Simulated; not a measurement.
# Energy profile

The step: CH₃BBrFO ([CH3][O][B]([F])[Br]) → CH₂BFO ([F][B]1[CH2][O]1) + HBr; bonds formed: B1–C4, Br2–H5; bonds broken: B1–Br2, C4–H5 (atoms numbered as in the saddle structure below).

B1  (-0.230, -0.646, 0.436)
Br2  (1.930, -1.223, -0.547)
O3  (-0.195, 0.384, 1.297)
C4  (-0.366, 0.845, -0.086)
H5  (0.655, -0.268, -0.803)
F6  (-0.843, -1.807, 0.417)
H7  (0.423, 1.524, -0.404)
H8  (-1.373, 1.191, -0.309)
(Å)

Electronic energies by CCSD(T) at an estimated basis limit (MP2 extrapolated from triple and quadruple zeta, plus CCSD(T) − MP2 in triple zeta), on PBE0-D4/def2-TZVP structures; CH₃BBrFO, singlet; no counterpoise correction. Program: an electronic-structure code. Basis: def2-TZVPP and def2-QZVPP. Cores are frozen in the correlated methods. Filled d shells of the heavier atoms are correlated. The def2 sets are not built for correlating such inner shells, so the correlated values are less sure here. Extrapolation: Hartree–Fock as exp(−7.88 √X), correlation as X^−2.97.

(1) Give the profile in eV, counted from the start structure. (An estimate is asked for; the value comes from the calculation.)

No T1 diagnostic of these runs exceeds 0.015.

Results:

(1) Computed:
| point | eV |
| --- | --- |
| start structure | 0.000 |
| saddle | 3.476 |
| end structure | 2.597 |
| separated: CH₂BFO (linked as [F][B]1[CH2][O]1; B1, O3, C4, F6, H7, H8; singlet) + HBr (Br2, H5; singlet) | 2.688 |

For scale, one of the runs: CCSD(T)/def2-TZVPP, 214 basis functions, launched by `dft run in.yaml --threads 4 --pin off --events-out ev --progress --plain --max-ram 9574MiB`. Hardware: 4 CPU threads of an Intel Xeon, shared host. Wall time 2 min; peak host memory 3.5 GiB.
